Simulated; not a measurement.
Species: the curium ion Cm22+. Configuration: [Xe] 4f14 5d6 (the NIST ground configuration).

Method: Dirac Kohn-Sham, exchange-only PBE, spin-unpolarised, spherical densities, finite nucleus; open shells fill j = l - 1/2 first; Fermi nuclear charge, rms radius 5.8153 fm; computed with a radial shooting solver on a logarithmic mesh with Libxc functionals.

Energy parts (eV):
part                   energy
total              -848029.38
kinetic            1063638.98
electron-nucleus  -2173560.91
Hartree             275310.51
exchange            -13417.96

Orbitals (lengths in bohr, moments of r in powers of bohr; r(max) is where P^2 peaks):
1s1/2: occ. 2; eigenvalue (eV) -128873.9; <r> 0.01281; r(max) 0.007512
2s1/2: occ. 2; eigenvalue (eV) -24882.63; <r> 0.05290; r(max) 0.04546
2p1/2: occ. 2; eigenvalue (eV) -24077.46; <r> 0.04254; r(max) 0.03201
2p3/2: occ. 4; eigenvalue (eV) -19337.96; <r> 0.05333; r(max) 0.04148
3s1/2: occ. 2; eigenvalue (eV) -6744.265; <r> 0.1379; r(max) 0.1286
3p1/2: occ. 2; eigenvalue (eV) -6370.616; <r> 0.1292; r(max) 0.1186
3p3/2: occ. 4; eigenvalue (eV) -5265.340; <r> 0.1485; r(max) 0.1373
3d3/2: occ. 4; eigenvalue (eV) -4671.516; <r> 0.1277; r(max) 0.1052
3d5/2: occ. 6; eigenvalue (eV) -4452.687; <r> 0.1333; r(max) 0.1101
4s1/2: occ. 2; eigenvalue (eV) -2125.892; <r> 0.2979; r(max) 0.2851
4p1/2: occ. 2; eigenvalue (eV) -1953.841; <r> 0.2952; r(max) 0.2805
4p3/2: occ. 4; eigenvalue (eV) -1657.354; <r> 0.3323; r(max) 0.3160
4d3/2: occ. 4; eigenvalue (eV) -1383.237; <r> 0.3267; r(max) 0.3028
4d5/2: occ. 6; eigenvalue (eV) -1329.223; <r> 0.3375; r(max) 0.3128
4f5/2: occ. 6; eigenvalue (eV) -968.8652; <r> 0.3211; r(max) 0.2626
4f7/2: occ. 8; eigenvalue (eV) -954.1154; <r> 0.3262; r(max) 0.2668
5s1/2: occ. 2; eigenvalue (eV) -841.1064; <r> 0.5960; r(max) 0.5783
5p1/2: occ. 2; eigenvalue (eV) -769.5916; <r> 0.6113; r(max) 0.5899
5p3/2: occ. 4; eigenvalue (eV) -687.5200; <r> 0.6755; r(max) 0.6551
5d3/2: occ. 4; eigenvalue (eV) -577.9060; <r> 0.7157; r(max) 0.6861
5d5/2: occ. 2; eigenvalue (eV) -563.9141; <r> 0.7337; r(max) 0.7045
6s1/2: occ. 0; eigenvalue (eV) -441.8497; <r> 1.062; r(max) 1.069
6p1/2: occ. 0; eigenvalue (eV) -410.7869; <r> 1.101; r(max) 1.110
6p3/2: occ. 0; eigenvalue (eV) -380.1093; <r> 1.187; r(max) 1.207

The highest occupied level is 5d5/2 at -563.91 eV. Summed over all electrons, <r^2> = 11.48 bohr^2, which gives a Langevin (diamagnetic) susceptibility term of -9.09 x 10^-6 cm^3/mol. The density falls to 0.001 e/bohr^3 at r = 1.68 bohr.

Cost: the run behind this took 0.14 s of wall time on one thread (processor not recorded).
